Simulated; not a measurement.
`C[SiH2][Zn][NH2]` + NH₃ → `[NH2][Zn][NH2]` + `C[SiH3]`  (cleavage of the Zn–Si bond)

Gas-phase electronic energies from the program, PBE0-D4/def2-TZVP geometries. CBS: MP2 limit from def2 TZ/QZ plus the TZ coupled-cluster correction, frozen cores. This one scheme is used for every species. Functionals use def2-TZVPP. Scalar relativity is left out up to krypton. One conformer a species, not always the lowest.

```json
{"level": "BLYP", "ΔE (eV)": "0.10"}
{"level": "r2SCANh", "ΔE (eV)": "0.13"}
```

(1) What does CCSD(T)/CBS give? (Best estimate.)

Largest T1 diagnostic among the species: 0.015.

## Answers

(1) Computed: +0.08 eV. The listed levels differ from it by 0.02, 0.05 eV.

Leaving LDA and LC-ωPBE aside and taking each functional with its dispersion term where it has one, the values, not all of them listed here, spread over 0.17 eV, from B2PLYP to PBE-D4. LDA lies −0.05 eV from PBE without D4. At CCSD(T), def2-SVP lies +0.09 eV from the extrapolated value and def2-TZVPP −0.02 eV.

CCSD(T)/CBS has its own doubt, a few kJ/mol, so smaller differences from it don't rank the levels.

Wall times of runs on species here (4 to 11 atoms): CCSD(T)/def2-SVP single point (2 runs), 0.35 to 0.51 s each; PBE0-D4/def2-TZVP vibrational analysis (4 runs), 7.5 s to 4.9 min each. They ran on 2 to 4 threads of various AMD EPYC, Arm Neoverse and Intel Xeon processors (where recorded). Some hosts were shared, and the program was a development build.
